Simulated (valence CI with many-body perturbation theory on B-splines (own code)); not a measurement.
Ra⁵⁶⁺ in brief

Calculated by configuration interaction combined with many-body perturbation theory (CI+MBPT): four valence electrons over a frozen Dirac-Fock core [Ar] 3d10, a basis of 11 s, 11 p, 9 d, 7 f, 5 g, 2 h, 1 i functions for each j, with the one-electron correlation potential Σ1 (screened to all orders), the two-electron term Σ2, the three-electron term Σ3, Breit, model QED; selected single and double excitations, second order for the rest (own B-spline code, finite nucleus).

No measured spectrum was set against this ion. As an estimate, large intervals hold to a few tenths of a per cent, small ones and those within an open d or f shell to about a per cent.

Levels are named by their leading jj configuration (3d3/2^4 stands for four electrons in 3d with j = 3/2), which in mixed levels can hold well under half, so a name can repeat and another be missing.

Rates and lifetimes use the calculated energies. Strong lines usually hold to 10 to 20 %, long lifetimes can be off by a factor of two.

(1) What is the ground level?

(2) What is the ionisation energy?

(3) How well does LS coupling describe the low levels?

(4) Where does the other parity begin?

(5) What are the static dipole polarisabilities of the lowest levels?

Answers

(1) (4s^2 4p1/2^2) J=0, composition 68 % 4s2.4p2 3P + 31 % 4s2.4p2 1S.

(2) 3684.5 eV; NIST lists 3682 ± 5 eV (theoretical).

(3) Among the lowest 20 levels the leading LS term, summed over configurations, holds 59 % on average. For single configurations the figures are 58 % in LS and 97 % in jj coupling. Terms mix most in the J = 2 level at 4704.3 × 10³ cm⁻¹, where the leading one holds 30 %.

(4) At (4s 4p1/2^2 4p3/2) J=2, 3012.1 × 10³ cm⁻¹.

(5) (4s^2 4p1/2^2) J=0 0.0105 bohr³, of which the core gives 0.000871.

Time and hardware: the run behind this took 6.2 min of wall time on one thread of Intel Xeon Platinum 8259CL (Skylake/Cascade Lake). The host was shared with other jobs.
